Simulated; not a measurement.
Reactions of CH$_{3}$FO$_{2}$Si (`O[Si]1(F)CO1`).

Isolated molecules relaxed with PBE0-D4/def2-TZVP; ΔE leaves out vibrations. CBS: MP2 limit from def2 TZ/QZ plus the TZ coupled-cluster correction, frozen cores. This one scheme is used for every species. Functionals use def2-TZVPP. def2 core potentials past Kr. For Cd, W outer-core shells are correlated without core-valence functions, which leaves a few kJ/mol of doubt a bond. Each species was taken in one conformer, which may not be the lowest.

| reaction | CCSD(T)/CBS(def2) (kJ/mol) |
| --- | --- |
| `O[Si]1(F)CO1` + H₂O → `O[Si]1(O)CO1` + H–F | 33 |
| `O[Si]1(F)CO1` + H₂S → `O[Si]1(S)CO1` + H–F | 75 |
| `O[Si]1(F)CO1` + H–F → `F[Si]1(F)CO1` + H₂O | -29 |
| `O[Si]1(F)CO1` + `[Cl][W]([Cl])([Cl])([Cl])([Cl])[Cl]` → `F[Si]1(Cl)CO1` + `[OH][W]([Cl])([Cl])([Cl])([Cl])[Cl]` | 10 |
| `O[Si]1(F)CO1` → `FC1O[SiH2]O1` | ? |
| `O[Si]1(F)CO1` + NH₃ → `N[Si]1(F)CO1` + H₂O | 33 |
| `O[Si]1(F)CO1` + HCl → `O[Si]1(Cl)CO1` + H–F | ? |
| `O[Si]1(F)CO1` + CH₃OH → `CO[Si]1(F)CO1` + H₂O | ? |
| `O[Si]1(F)CO1` + HCl → `F[Si]1(Cl)CO1` + H₂O | 14 |
| `O[Si]1(F)CO1` + `[OH][Cd][Cl]` → `O[Si]1(O)CO1` + `[F][Cd][Cl]` | 6 |

**Question.** Fill in the missing values. (An estimate is asked.)

**Answer.** Computed: `O[Si]1(F)CO1` → `FC1O[SiH2]O1`: +155.4 kJ/mol; `O[Si]1(F)CO1` + HCl → `O[Si]1(Cl)CO1` + H–F: +43.0 kJ/mol; `O[Si]1(F)CO1` + CH₃OH → `CO[Si]1(F)CO1` + H₂O: -1.1 kJ/mol.

Largest T1 diagnostic: 0.024, for `[Cl][W]([Cl])([Cl])([Cl])([Cl])[Cl]`.

Wall-clock times of runs on species here (2 to 11 atoms): PBE0-D4/def2-TZVPP single point (19 runs), 0.15 to 15 s each on 2 to 4 threads, plus one NVIDIA H100 GPU for 2 of the runs; PBE0-D4/def2-TZVP vibrational analysis (17 runs), 0.8 s to 3.7 min each on 2 threads, plus one NVIDIA H100 GPU for 2 of the runs. They ran on various AMD EPYC, Arm Neoverse and Intel Xeon processors (where recorded). Some hosts and some GPUs were shared, and the program was a development build.
